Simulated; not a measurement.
Q: All-electron atom: Hs3+ in [Rn] 5f13 6d4 7s1 7p1 (not the ground configuration). Method: Dirac Kohn-Sham, PBEsol, spin-unpolarised, spherical densities, point nucleus; open shells are shared between the two j in proportion to 2j + 1; computed with a radial shooting solver on a logarithmic mesh with Libxc functionals.

Spin-orbit splittings of the eigenvalues, e(l+1/2) - e(l-1/2), with zeta = 2 splitting/(2l+1) and mean radii in bohr:

| shell | occ. | splitting (eV) | zeta (eV) | <r> j=l-1/2 | <r> j=l+1/2 |
|---|---|---|---|---|---|
| 2p | 6 | 8862 | 5908 | 0.03383 | 0.04656 |
| 3p | 6 | 2126 | 1417 | 0.1056 | 0.1283 |
| 3d | 10 | 378.0 | 151.2 | 0.1095 | 0.1158 |
| 4p | 6 | 596.8 | 397.9 | 0.2403 | 0.2823 |
| 4d | 10 | 99.55 | 39.82 | 0.2742 | 0.2856 |
| 4f | 14 | 28.83 | 8.237 | 0.2655 | 0.2708 |
| 5p | 6 | ? | ? | 0.4973 | 0.5815 |
| 5d | 10 | 23.95 | 9.582 | 0.6207 | 0.6468 |
| 5f | 13 | 4.645 | 1.327 | 0.7792 | 0.7979 |
| 6p | 6 | 32.73 | 21.82 | 1.091 | 1.315 |
| 6d | 4 | 2.872 | 1.149 | 1.675 | 1.763 |
| 7p | 1 | 5.275 | 3.517 | 2.609 | 3.080 |

Estimate the 5p splitting.

A: 166.1 eV (zeta = 110.8 eV).

The calculation behind this took 0.23 s of wall time on one thread (processor not recorded).
